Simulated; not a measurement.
Problem. The mean radii <r> (bohr) of the occupied orbitals of an atom or ion are listed with their occupations. Method: Dirac Kohn-Sham, PBEsol, spin-unpolarised, spherical densities, finite nucleus; Fermi nuclear charge, rms radius of each element as measured or else 0.836 A^(1/3) + 0.57 fm; computed with a radial shooting solver on a logarithmic mesh with Libxc functionals.

| orbital | occ. | <r> |
|---|---|---|
| 1s1/2 | 2 | 0.01088 |
| 2s1/2 | 2 | 0.04471 |
| 2p1/2 | 2 | 0.03523 |
| 2p3/2 | 4 | 0.04757 |
| 3s1/2 | 2 | 0.1176 |
| 3p1/2 | 2 | 0.1093 |
| 3p3/2 | 4 | 0.1313 |
| 3d3/2 | 4 | 0.1122 |
| 3d5/2 | 6 | 0.1184 |
| 4s1/2 | 2 | 0.2529 |
| 4p1/2 | 2 | 0.2489 |
| 4p3/2 | 4 | 0.2899 |
| 4d3/2 | 4 | 0.2821 |
| 4d5/2 | 6 | 0.2934 |
| 4f5/2 | 6 | 0.2738 |
| 4f7/2 | 8 | 0.2791 |
| 5s1/2 | 2 | 0.5066 |
| 5p1/2 | 2 | 0.5179 |
| 5p3/2 | 4 | 0.6018 |
| 5d3/2 | 4 | 0.6469 |
| 5d5/2 | 6 | 0.6741 |
| 6s1/2 | 2 | 1.083 |
| 6p1/2 | 2 | 1.180 |
| 6p3/2 | 4 | 1.433 |
| 5f5/2 | 6 | 0.8519 |
| 5f7/2 | 8 | 0.8757 |
| 7s1/2 | 1 | 2.661 |
| 6d3/2 | 1.2 | 1.990 |
| 6d5/2 | 1.8 | 2.112 |

Name the element and its charge. Open shells, if any, are shared by 2j + 1.

Solution. Z = 106, seaborgium, charge +2: Sg2+ in [Rn] 5f14 6d3 7s1. The 1s radius gives Z: for a bare nucleus <r> = (2 gamma + 1)/(2Z) with gamma = sqrt(1 - (Z/c)^2), 0.0107 bohr for Z = 106, and screening makes it slightly larger (0.01088 here). The occupations add up to 104, and the charge is Z minus that.

Cost: the run behind this took 0.3 s of wall time on one thread (processor not recorded).
